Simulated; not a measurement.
Dissociation curve of AsH, singlet (an excited spin state: the ground state is a triplet).

Levels: RKS-PBE = restricted PBE/cc-pVTZ; RKS-CAM-B3LYP = restricted CAM-B3LYP/cc-pVTZ run with an electronic-structure code; FCI = full CI/cc-pVTZ, cores with 3d frozen run with an electronic-structure code.

Energies relative to the lowest point of each curve between 1.25 and 1.80 Å, where full CI is lowest, in kJ/mol; the last columns give the error against full CI:

| R / Å | RKS-PBE | RKS-CAM-B3LYP | FCI | RKS-PBE − FCI | RKS-CAM-B3LYP − FCI |
|---|---|---|---|---|---|
| 1.09 | 354.1 | 341.4 | 354.6 | -0.5 | -13.2 |
| 1.17 | 205.9 | 195.1 | 203.9 | 2.1 | -8.8 |
| 1.25 | 109.8 | 101.1 | 106.7 | 3.1 | -5.6 |
| 1.31 | 62.5 | 55.5 | 59.4 | 3.2 | -3.9 |
| 1.36 | 35.4 | 29.9 | 32.6 | 2.9 | -2.7 |
| 1.44 | 9.8 | 6.8 | 7.9 | 1.9 | -1.1 |
| 1.46 | 6.1 | 3.7 | 4.5 | 1.6 | -0.8 |
| 1.51 | 0.8 | 0.0 | 0.0 | 0.8 | 0.0 |
| 1.56 | 0.0 | 0.9 | 0.1 | -0.1 | 0.8 |
| 1.61 | 2.9 | 5.4 | 3.9 | -1.0 | 1.5 |
| 1.71 | 16.7 | 22.6 | 19.5 | -2.8 | 3.1 |
| 1.80 | 35.3 | 44.4 | 39.5 | -4.2 | 4.9 |
| 1.89 | 57.5 | 69.7 | 62.6 | -5.1 | 7.0 |
| 2.01 | 89.9 | 106.2 | 95.5 | -5.6 | 10.7 |
| 2.18 | 137.0 | 159.5 | 141.5 | -4.5 | 18.0 |
| 2.40 | 195.0 | 225.6 | 194.1 | 0.9 | 31.5 |
| 2.64 | 250.6 | 290.5 | 238.7 | 11.9 | 51.7 |
| 2.98 | 313.6 | 367.1 | 278.8 | 34.9 | 88.3 |
| 3.31 | 358.6 | 425.4 | 298.3 | 60.3 | 127.1 |
| 3.76 | 399.8 | 484.4 | 308.9 | 90.9 | 175.5 |
| 4.36 | 430.9 | 536.5 | 312.7 | 118.2 | 223.8 |

RKS-PBE is furthest from FCI at 4.36 (118.2 kJ/mol, above); its mean absolute error over the points is 17.0 kJ/mol.

RKS-CAM-B3LYP is furthest from FCI at 4.36 (223.8 kJ/mol, above); its mean absolute error over the points is 37.1 kJ/mol.

The scan ran from 1.09 to 5.09 Å; beyond the distances shown full CI changes its symmetry label. The restricted form behind RKS-PBE, RKS-CAM-B3LYP keeps the bonding electrons paired and can't separate into open-shell fragments. Also computed but left out beside FCI, since their determinant holds another spin at the minimum (<S²> over 0.7 above the pure value): UHF, UMP2, UCCSD, UCCSD(T), UKS-B3LYP, UKS-CAM-B3LYP, UKS-PBE, UKS-B3LYP/6-31G*, UMP2/3-21G, UKS-M06-2X/6-31G*, UHF/STO-3G.
